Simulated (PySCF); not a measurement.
Match the calculated data to a structure.

* Rotational structure: rotational constants A, B, C: 7.641, 3.915, 2.938 GHz [PBE0-D3(BJ)/def2-SVP]
* Dipole: 1.83 D [wB97X-D/def2-SVPD]
* UV, strongest line: among the 6 lowest singlet transitions: S3 at 8.29 eV (150 nm, f = 0.204) [TDDFT wB97X-D/def2-SVPD]
* UV, first state: lowest singlet excitation: 6.41 eV (194 nm, f = 0.000) [TDDFT wB97X-D/def2-SVPD]
* Polarisability: 57.6 au [wB97X-D/def2-SVPD]

The electronic properties come from PySCF, for the isolated species, density fitting. Levels stand in brackets. One conformer (not necessarily the lowest) at the PBE0-D3(BJ)/def2-SVP geometry, without solvent, vibrations or thermal averaging.

Problem. Which candidate is it?
A. `[H]B([H])([H])<-O=C(C)C`
B. `BOC(C)C`
C. `CB(C)(C)<-[C-]#[O+]`

Solution. B. It is `BOC(C)C`. Numbering: `[BH2:1][O:2][CH:3]([CH3:4])[CH3:5]`. The optimised geometry has point group Cs and is an asymmetric top.

The others, at the same levels:
- `[H]B([H])([H])<-O=C(C)C` fails: its computed lowest singlet excitation is 4.74 eV (262 nm, f = 0.001) (against 6.41 eV), static isotropic polarisability is 61.9 au (against 57.6 au) and rotational constant A is 8.336 GHz (against 7.641 GHz).
- `CB(C)(C)<-[C-]#[O+]` fails: its computed lowest singlet excitation is 5.63 eV (220 nm, f = 0.000) (against 6.41 eV), static isotropic polarisability is 70.2 au (against 57.6 au) and rotational constant A is 3.895 GHz (against 7.641 GHz).

Each candidate is one conformer, not necessarily the lowest. The conformers computed, where there is a choice (atom-mapped SMILES and torsion angles):
- `[BH2:1][O:2][CH:3]([CH3:4])[CH3:5]`: B1–O2–C3–C4 -119°

Wall-clock times with 14 to 15 atoms in the input: TDDFT wB97X-D/def2-SVPD (3 runs), 33 to 60 s each; PBE0-D3(BJ)/def2-SVP geometry optimisation (3 runs), 45 to 86 s each. They ran on one thread of AMD EPYC or Arm Neoverse V1 (where recorded). This isn't a like-for-like benchmark. Some hosts were shared with other jobs.
